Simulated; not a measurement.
Isolated molecules relaxed with PBE0-D4/def2-TZVP; ΔE leaves out vibrations. CCSD(T)/CBS adds triple-zeta CCSD(T) − MP2 to the extrapolated MP2 energy (def2 sets, frozen cores). This one scheme is used for every species. DFT in def2-TZVPP. One conformer a species, not always the lowest.

`N[SiH2]C=S` + `C[SiH2]O` → `C[SiH2]O[SiH2]N` + `C=S`  (ligand exchange at the Si–C bond)

`N[SiH2]C=S`:

```xyz
9

N    -0.662    0.031   -1.326
Si    0.503   -0.481   -0.198
C     0.221    0.525    1.368
S    -1.017    1.538    1.570
H    -1.414    0.613   -0.986
H    -0.895   -0.471   -2.163
H     0.426   -1.920    0.194
H     1.903   -0.242   -0.647
H     0.936    0.408    2.189
```

`C[SiH2]O`:

Cartesian coordinates in Å:
```
C -0.282 0.785 -0.825
Si -0.177 -0.335 0.660
O 0.843 -1.611 0.423
H -1.001 1.589 -0.642
H -0.607 0.232 -1.709
H 0.684 1.247 -1.046
H -1.498 -0.948 0.945
H 0.259 0.468 1.840
H 1.780 -1.426 0.353
```

`C[SiH2]O[SiH2]N`:

Cartesian coordinates in Å:
```
C 2.561 0.848 0.217
Si 0.920 0.492 -0.576
O -0.069 -0.214 0.523
Si -1.644 -0.550 0.831
N -2.548 -1.162 -0.478
H 3.242 1.309 -0.504
H 3.022 -0.072 0.583
H 2.444 1.532 1.061
H 1.096 -0.421 -1.740
H 0.297 1.752 -1.073
H -1.628 -1.571 1.903
H -2.312 0.707 1.251
H -2.962 -0.555 -1.166
H -2.417 -2.095 -0.833
```

`C=S`:

```xyz
4

C     0.013   -0.088   -0.064
S    -0.182    1.194    0.872
H     0.988   -0.376   -0.458
H    -0.820   -0.730   -0.350
```

```json
{"level": "r2SCAN-D4", "ΔE (eV)": "-1.24"}
{"level": "PBE0-D4", "ΔE (eV)": "-1.19"}
{"level": "r2SCAN", "ΔE (eV)": "-1.24"}
{"level": "SCS-MP2/def2-TZVPP", "ΔE (eV)": "-1.35"}
{"level": "CCSD(T)/def2-TZVPP", "ΔE (eV)": "-1.31"}
{"level": "MP2/def2-QZVPP", "ΔE (eV)": "-1.30"}
{"level": "SCS-MP2/def2-QZVPP", "ΔE (eV)": "-1.34"}
{"level": "MP2/CBS(def2)", "ΔE (eV)": "-1.28"}
```

Q: What does CCSD(T)/CBS give? (Best estimate.)

A: Computed: -1.29 eV. The listed levels differ from it by 0.05, 0.10, 0.05, -0.06, -0.02, -0.01, -0.05, 0.01 eV.

Largest T1 diagnostic among the species: 0.016.

From PBE to PBE0 (25 % exact exchange), in def2-TZVPP and without D4, ΔE moves by −0.07 eV. In def2-TZVPP, CCSD(T) changes the Hartree–Fock value by +0.20 eV (the triples alone add +0.04 eV) and MP2 changes it by +0.21 eV.

CCSD(T)/CBS has its own doubt, a few kJ/mol and more with outer-core shells, so smaller differences from it don't rank the levels.

Wall-clock times of runs on species here (4 to 14 atoms): PBE0-D4/def2-TZVPP single point (4 runs), 0.6 to 3.9 s each on 2 to 4 threads; r2SCAN-D4/def2-TZVPP single point (4 runs), 1.4 to 7.5 s each on 2 to 4 threads; CCSD(T)/def2-QZVPP single point (2 runs), 12 to 19 s each on 2 threads, plus one NVIDIA H100 GPU for one of the runs; PBE0-D4/def2-TZVP relaxation (4 runs), 3.9 s to 2.2 min each on 2 to 4 threads; CCSD(T)/def2-TZVPP single point (4 runs), 1.8 s to 12 min each on 2 to 4 threads; PBE0-D4/def2-TZVP vibrational analysis (3 runs), 12 s to 2.4 min each on 2 threads. They ran on Arm Neoverse V1 or Arm Neoverse V2 (where recorded). Some hosts and some GPUs were shared with other jobs. The program was a development build.
